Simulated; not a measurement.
The gradient vanishes at this geometry of PH4 (point group C2v).

```xyz
5

P     -0.1644    -0.2848     0.0000
H     -0.2271    -0.3933     1.6352
H     -0.2271    -0.3933    -1.6352
H      1.2605    -0.0134     0.0000
H     -0.6418     1.0850     0.0000
```
Charge 0, spin multiplicity 2.

**Question.** Is this stationary point a minimum or a saddle point for frozen-core full CI/6-31G, unrestricted as run? Give the evidence from the Hessian.

**Answer.** First-order saddle, 434i cm⁻¹. Harmonic wavenumbers (cm⁻¹): 434i, 725, 786, 995, 1052, 1056, 1433, 2235, 2261. The lowest imaginary mode moves mainly H2, H3. Stepping along it and relaxing lowers the energy by 7.90 kcal/mol: it ends as separated H3P + H (closest contact H3···H5 3.9 Å), SMILES P.[H], and the point group is then Cs (shallow minimum of a very loose contact (lowest mode 27 cm⁻¹)). Full CI is exact only within this basis and frozen core, and gives the lowest state of the symmetry of its starting determinant. At the end point: Which piece holds the spin is not read from the run. At the end point: Distances between the pieces and their soft modes are only loosely converged.
